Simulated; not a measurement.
Initial-state core-level shifts of the mendelevium ion Md2+ when its valence configuration changes from [Rn] 5f13. All-electron calculation, scalar-relativistic Kohn-Sham, PBE, spin-polarised, spherical densities, point nucleus; open shells are filled with parallel spins first (spin-orbit coupling, left out, can overturn this in heavy ions). Program: a radial shooting solver on a logarithmic mesh with Libxc functionals. Shifts are changes of the shell-averaged eigenvalues in eV (positive: less bound).

valence                4d       4f       5s       5d
5f12.5 7s0.5       -3.745   -3.760   -3.722   -3.577
5f12 6d1           -6.111   -6.145   -6.045   -5.695
5f11 6d1 7s1      -14.226  -14.300  -14.037  -13.270
5f11 6d2          -12.482  -12.560  -12.293  -11.500
5f12.5 7p0.5       -4.627   -4.641   -4.605   -4.463
5f12 7s1           -7.682   -7.713   -7.620   -7.303
5f12 7s0.5 7p0.5   -8.559   -8.589   -8.497   -8.182
5f12.5 6d0.5       -3.022   -3.038   -2.995   -2.833
5f12 7p1           -9.424   -9.454   -9.364   -9.051

Time and hardware: 10 timed runs behind this took 0.3 to 0.38 s of wall time each (median 0.33 s), on one thread (processor not recorded).
